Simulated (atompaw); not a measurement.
## Building the PAW (atompaw) potential for Be (Z = 4) (LDA (PW92), scalar-relativistic).

The input file (atompaw 4.2.0.5):

```
Be 4
LDA-PW scalarrelativistic loggrid 1500 logderivrange -2 5 176
2 2 0 0 0 0
2 1 0
0 0 0
c
v
v
2
3.00 2.80 2.50 1.65
y
2.65
n
y
0.75
n
y
0.2
n
bloechl besselshape
bessel
PWSCFOUT
UPFDX 0.0125d0 UPFXMIN -7.d0 UPFZMESH 4.d0
END
```

Command:

```bash
atompaw < Be.input > Be.log
```

Output (summary file):

```
Completed calculations for Be (AE)

 Exchange-correlation type: LDA, Perdew-Wang correlation

 Radial integration grid is logarithmic
 r0 =   1.7861479E-03 h =   7.1445917E-03   n =      1500 rmax =   8.0000000E+01

 Scalar relativistic calculation

 AEatom converged in  20 iterations
   nz     =   4.00
   delta  =       7.770526281868E-17

 All Electron Orbital energies:
  n  l      occupancy      energy
  1  0      2.0000000E+00 -7.7134381E+00
  2  0      2.0000000E+00 -4.1160694E-01
  2  1      0.0000000E+00 -1.5434880E-01

 Total energy
   Total                    :      -28.89860262907553

 ---
 Completed calculations for Be (SC)

 Exchange-correlation type: LDA, Perdew-Wang correlation

 Radial integration grid is logarithmic
 r0 =   1.7861479E-03 h =   7.1445917E-03   n =      1500 rmax =   8.0000000E+01

 Scalar relativistic calculation

 SCatom converged in   1 iterations
   nz     =   4.00
   delta  =       1.746038343908E-18

 Valence Electron Orbital energies:
  n  l      occupancy      energy
   2  0      2.0000000E+00 -4.1160694E-01
   2  1      0.0000000E+00 -1.5434880E-01

 Total energy
   Total                    :      -28.89860262905014
   Valence                  :       -6.13858559484321

 PAW parameters:
       lmax =            2
         rc =    3.0104459872666647
        irc =         1041
   rc_shape =    2.8027424307812043
    rc_vloc =    2.4997925036854989
    rc_core =    1.6511210495818029
   Vloc: truncated form - Vps(r)=A.sin(qr)/r for r<rc
   Projector type: Bloechl + Gram-Schmidt ortho.
   Bessel compensation charge shape zeroed at   2.8027E+00

 Number of basis functions     5
 No.   n  nodes  l      Energy         Cp coeff         Occ
  1    2    1    0   -0.4116069E+00 -0.2745096E+00  0.2000000E+01
  2  999    2    0    0.2650000E+01 -0.1875914E+01  0.0000000E+00
  3    2    0    1   -0.1543488E+00  0.1732920E+01  0.0000000E+00
  4  999    1    1    0.7500000E+00  0.2435457E+01  0.0000000E+00
  5  999    0    2    0.2000000E+00  0.7308697E+00  0.0000000E+00

 Eigenvalues of overlap operator (in the basis of projectors):
    1        1.04983178E-01
    2        2.83897135E-01
    3        1.66364049E+00
    4        5.65229452E+00
    5        6.47378234E+00

 Orbital leakage outside PAW augmentation regions
   orb  is_core?  %out_of_sphere
   1 0    T           0.00
   2 0    F          31.20
   2 1    F          46.75

 Summary of PAW energies
   Total valence energy     :     -6.13858641094779
   Smooth energy            :      0.75650445000812
   One center               :     -6.89509086095591
   Smooth kinetic           :      0.67104972487979
   Vloc energy              :      0.37141409123684
   Smooth exch-corr         :     -0.89448700850779
   One-center xc            :     -4.13483765460380
```

The run took about 0.49 s on one core of a shared server CPU.
